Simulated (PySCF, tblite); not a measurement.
Compound: C₃H₁₁PSi₂ (charge -1 and doublet state).
SMILES: `[CH2-][CH]C[Si@H]([SiH3])P`

Jobs on this species (17 atoms, 73 electrons) with PySCF (density fitting) and tblite. Hardware of each: one thread, Arm Neoverse V1 (aarch64), on a shared host. Other jobs ran on the host; a repeat could differ by tens of per cent or more.

```json
{"level and settings": "UKS B3LYP, pcH-1 on C H P Si, non-relativistic, mean-field spin-orbit, GIAO", "work": "unrestricted SCF, g, hyperfine, density and orbital grids written", "basis functions": "290", "SCF cycles": "?", "wall time": "?"}
{"level and settings": "GFN2-xTB", "work": "Hessian by finite differences", "basis functions": "–", "SCF cycles": "–", "wall time": "–"}
{"level and settings": "GFN2-xTB", "work": "L-BFGS relaxation", "basis functions": "–", "SCF cycles": "–", "wall time": "–"}
```

Fill in the missing figures.

- UKS B3LYP, pcH-1 on C H P Si, non-relativistic, mean-field spin-orbit, GIAO; unrestricted SCF, g, hyperfine, density and orbital grids written: 1.8 min, 12 SCF cycles
